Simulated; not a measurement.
Neutral radon, configuration [Rn].

All-electron calculation, Dirac Kohn-Sham, PBE, spin-unpolarised, spherical densities, finite nucleus; Fermi nuclear charge, rms radius 5.6915 fm. Program: a radial shooting solver on a logarithmic mesh with Libxc functionals.

Energy parts (eV):
part                       energy
total                  -642514.96
kinetic                 761101.22
electron-nucleus      -1636837.52
Hartree                 244766.17
exchange-correlation    -11544.84

Orbitals (lengths in bohr, moments of r in powers of bohr; r(max) is where P^2 peaks):
orbital  occ.  eigenvalue (eV)    r(max)
1s1/2       2        -98355.06  0.009126
2s1/2       2        -17893.99   0.05366
2p1/2       2        -17225.97   0.03889
2p3/2       4        -14475.54   0.04708
3s1/2       2        -4387.676    0.1511
3p1/2       2        -4082.373    0.1403
3p3/2       4        -3460.314    0.1568
3d3/2       4        -2961.153    0.1212
3d5/2       6        -2830.902    0.1257
4s1/2       2        -1045.650    0.3381
4p1/2       2        -910.6531    0.3347
4p3/2       4        -754.3032    0.3674
4d3/2       4        -534.9742    0.3569
4d5/2       6        -505.8413    0.3666
4f5/2       6        -219.5762    0.3187
4f7/2       8        -212.5358    0.3230
5s1/2       2        -200.4950    0.7211
5p1/2       2        -151.5368    0.7492
5p3/2       4        -118.8728    0.8229
5d3/2       4         -48.5841    0.9207
5d5/2       6         -44.1674    0.9476
6s1/2       2         -21.6785     1.651
6p1/2       2         -10.3417     1.885
6p3/2       4          -6.7906     2.146

The highest occupied level is 6p3/2 at -6.791 eV. For comparison, the ionisation energy in NIST's Atomic Spectra Database is 10.749 eV (measured). In exact Kohn-Sham theory the highest level is minus the ionisation energy, but local and semilocal functionals leave it too shallow, through self-interaction and a potential that decays too fast; potentials with the right tail come closer.

The calculation behind this took 0.17 s on one thread (processor not recorded).
